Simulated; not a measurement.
C₂H₇AlCl₃P⁻, that is Al(PMe2H)Cl3 with one electron more. Charge -1, multiplicity 2. Geometry PBE-D4/def2-SVP, that of the neutral singlet; atoms count from 1.

```xyz
14

Al   -0.554   -1.847    1.010
P     0.548   -0.036   -0.162
C    -0.284    0.338   -1.752
C     0.542    1.498    0.840
H     1.919   -0.207   -0.523
H    -0.225   -0.563   -2.393
H     0.165    1.207   -2.270
H    -1.352    0.532   -1.527
H    -0.511    1.717    1.103
H     1.097    1.300    1.777
H     0.991    2.356    0.303
Cl   -2.454   -0.846    1.134
Cl    0.554   -1.980    2.828
Cl   -0.436   -3.469   -0.367
```

The highest occupied level of the charge -1 doublet lies above zero (up to 1.51 eV). By energy differences it is unbound by 0.42 eV (vertical, to the charge 0 singlet, at PBE0-D4/def2-TZVPD) and held by the finite basis.

(1) Estimate the Mulliken populations from the PBE0/def2-TZVPD orbitals of the program.

(2) Where does the spin sit?

(3) And the Mayer bond orders between bonded heavy atoms (over 0.3)?

Answers

(1) 
| atom | charge (e) | spin (α − β) |
| --- | --- | --- |
| Al1 | 0.10 | 0.49 |
| P2 | 0.29 | -0.21 |
| C3 | -1.76 | 1.19 |
| C4 | -1.74 | 1.18 |
| H5 | 0.42 | -0.21 |
| H6 | 0.17 | 0.06 |
| H7 | 0.87 | -0.62 |
| H8 | 0.23 | -0.01 |
| H9 | 0.23 | -0.01 |
| H10 | 0.17 | 0.06 |
| H11 | 0.87 | -0.62 |
| Cl12 | -0.27 | -0.13 |
| Cl13 | -0.29 | -0.08 |
| Cl14 | -0.29 | -0.08 |
Mulliken values and Mayer orders depend strongly on the basis. With diffuse functions, as here, like atoms can get unlike values, and bond orders can come out too low or too high.

(2) Summed by element: Al 0.49, P -0.21, C 2.36, H -1.35, Cl -0.30, of 1 unpaired in all. Largest on single atoms: C3 1.19, C4 1.18, H7 -0.62.

(3) Al1–P2 0.48 (2.42 Å); Al1–Cl12 0.70 (2.15 Å); Al1–Cl13 0.80 (2.13 Å); Al1–Cl14 0.80 (2.13 Å); P2–C3 0.61 (1.83 Å); P2–C4 0.62 (1.83 Å). Values over 0.3 also appear between atoms too far apart for a bond (Al1–C3 1.27 at 3.53 Å; Al1–C4 1.26 at 3.52 Å; C3–C4 2.85 at 2.96 Å); they arise where an orbital or an unpaired electron spreads over both atoms.
